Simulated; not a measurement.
Numerical settings for neutral meitnerium, [Rn] 5f14 6d7 7s2. All-electron calculation, scalar-relativistic Kohn-Sham, r2SCAN, spin-polarised, spherical densities, finite nucleus; open shells are filled with parallel spins first (spin-orbit coupling, left out, can overturn this in heavy ions); meta-GGA in the generalised Kohn-Sham scheme; Fermi nuclear charge, rms radius 6.02 fm (estimated from 0.836 A^(1/3) + 0.57 fm). Program: a radial shooting solver on a logarithmic mesh with Libxc functionals. The defaults (mesh step 0.008 in ln r, mesh end at 40 bohr or more with all orbitals vanishing there, Anderson mixing 0.5 over 9 steps, residual threshold near 1e-9 with the energy settled to 1e-9 hartree or 1e-11 of itself, here a cap of 87 iterations) give E = -43594.931 hartree and 6d at -4.836 eV in 11 iterations. Run on one thread of a shared host, so times are rough (Arm Neoverse V2): 0.3 s of CPU time, 0.3 s wall, 11 iterations on 2440 mesh points. Changes against that run (0 stands for a change within the tolerance of the run):

| setting | iterations | converged | E (mhartree) | e(6d) (meV) | CPU (s) |
|---|---|---|---|---|---|
| mesh step in ln r 0.005 | 11 | yes | 0 | 0 | 0.47 |
| mesh step in ln r 0.2 | 2 | no | diverged | - | 0.01 |
| mesh step in ln r 0.03 | 11 | yes | -0.916 | 0 | 0.09 |
| mesh end (bohr) 2 | 11 | level above zero | +2.23e+04 | +8.23e+04 | 0.26 |
| mesh end (bohr) 5 | 11 | yes | +105 | +1.98e+03 | 0.29 |
| residual threshold 0.001 | 11 | yes | 0 | 0 | 0.3 |
| residual threshold 1e-13 | 31 | yes | 0 | +0.0644 | 0.51 |
| mixing 1.5 | 12 | yes | 0 | +0.076 | 0.33 |
| linear mixing, mixing 0.2 | 63 | yes | +0.00386 | +0.0575 | 1.3 |
| linear mixing, mixing 0.8 | 87 | no | +8.3e+03 | -8.36e+04 | 3.5 |
| mixing history 2 | 16 | yes | 0 | +0.0652 | 0.4 |
| iteration cap 8 | 8 | no | +0.0343 | -3.21 | 0.23 |

Settled on a wrong energy, with an occupied level pushed above zero by the early mesh end: mesh end (bohr) 2 (+22.3 hartree). Apart from these: settings that end as converged yet miss the energy by more than 1 mhartree: mesh end (bohr) 5 (+0.105 hartree). A mesh that ends early acts as a hard wall.
